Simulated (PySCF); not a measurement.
Input of a run (PBE0-D3(BJ)/def2-SVP geometry optimisation, gas phase (PySCF 2.14.0)), started from GFN2-xTB:
```
{"job": {"xc": "PBE0", "basis": "def2-SVP", "d3": "d3bj", "grid": 1, "shake": 0.01, "kind": "geom"}, "charge": 0, "multiplicity": 1}
N     -1.640650     0.784320    -0.307310
Si    -1.181170    -0.844640    -0.227670
C      0.672790    -0.854970    -0.570560
Ge     1.668460     0.708180     0.157280
H     -1.345160     1.358220    -1.100850
H     -2.622860     1.044660    -0.103810
H     -1.810950    -1.753350    -1.191010
H     -1.474180    -1.255230     1.135870
H      0.882460    -0.903580    -1.613760
H      1.116200    -1.757420    -0.115330
H      1.371030     0.919220     1.624830
H      3.129190     0.556280     0.001640
H      1.240670     1.981430    -0.560880
```

Output (energies in Eh, forces in Eh/bohr):
```
step   0  E = -2463.86422820  max force = 0.036061
step   1  E = -2463.87117758  max force = 0.006897
step   2  E = -2463.87157918  max force = 0.001336
step   3  E = -2463.87163034  max force = 0.000696
step   4  E = -2463.87166308  max force = 0.000917
step   5  E = -2463.87169906  max force = 0.000808
step   6  E = -2463.87174175  max force = 0.000963
step   7  E = -2463.87178213  max force = 0.000730
step   8  E = -2463.87180404  max force = 0.000633
step   9  E = -2463.87181188  max force = 0.000337
optimisation converged
```

**Question.** Summarise the run.

**Answer.** The energy falls by 19.9 kJ/mol over 10 energy and gradient evaluations, the largest force component goes from 0.0361 to 3.4e-04 Eh/bohr, and the atoms move by 0.166 Å rms after alignment. The bond that changes most is Ge4–H12 (ends: germanium bonded to C and 3 H; Ge–H hydrogen), which lengthens by 0.068 Å. Bonds longer at the end by more than 0.005 Å: 7 of 12; shorter: 4. Among the angles that change most is H5–N1–H6, from 106.6° to 110.5°. Among the dihedrals that turn most is H6–N1–Si2–H8, from -59° to -37°. The energy never rose by more than 1e-6 Eh on the way. The first step brought 92 % of the lowering.

**Question.** What are the final bond lengths?

**Answer.** N1–Si2 1.737 Å, Si2–C3 1.875 Å, C3–Ge4 1.961 Å, N1–H5 1.014 Å, N1–H6 1.014 Å, Si2–H7 1.504 Å, Si2–H8 1.495 Å, C3–H9 1.103 Å, C3–H10 1.103 Å, Ge4–H11 1.540 Å, Ge4–H12 1.545 Å, Ge4–H13 1.539 Å. Numbering counts from 1 in the input's order; the species is `N[SiH2][CH2][GeH3]`.

The run used 123 basis functions and 60 SCF cycles in all. The run took 61 s on one thread, Arm Neoverse V2 (aarch64), shared host, and the process peaked at 0.51 GiB of memory.

Whether it is a minimum is left open (no frequencies). The numbers are those of one conformer.
